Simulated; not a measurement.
Species: No XLV. Configuration: [Kr] 4d10 4f12. Method: non-relativistic Kohn-Sham, PBE, spin-polarised, spherical densities, point nucleus; open shells are filled with parallel spins first (spin-orbit coupling, left out, can overturn this in heavy ions); relativity is left out, which matters for an element this heavy; computed with a radial shooting solver on a logarithmic mesh with Libxc functionals.

Unscreened Slater integrals over Kohn-Sham orbitals (hartree). They are taken over the spin-up orbitals.

F0(4f,4f): 3.2995
F2(4f,4f): 1.7576
F4(4f,4f): 1.1494
F6(4f,4f): 0.84176
F0(4f,4d): 3.1147
F2(4f,4d): 1.5488
F4(4f,4d): 1.0027
G1(4f,4d): 1.5710
G3(4f,4d): 1.0868
G5(4f,4d): 0.79924
F0(4f,4p): 3.0516
F2(4f,4p): 1.5136
G2(4f,4p): 1.1382
G4(4f,4p): 0.84643
F0(4d,4d): 3.0083
F2(4d,4d): 1.5422
F4(4d,4d): 1.0487
F0(4d,4p): 2.9528
F2(4d,4p): 1.5182
G1(4d,4p): 1.8463
G3(4d,4p): 1.1924
F0(4p,4p): 2.9100
F2(4p,4p): 1.5265

Derived for the open shells (J is the average intra-shell exchange parameter used in DFT+U). 4f: F4/F2 = 0.654, F6/F2 = 0.479, J = (286 F2 + 195 F4 + 250 F6)/6435 = 0.1456 hartree.

Cost: the run behind this needed 0.15 s of wall time on one thread (processor not recorded).
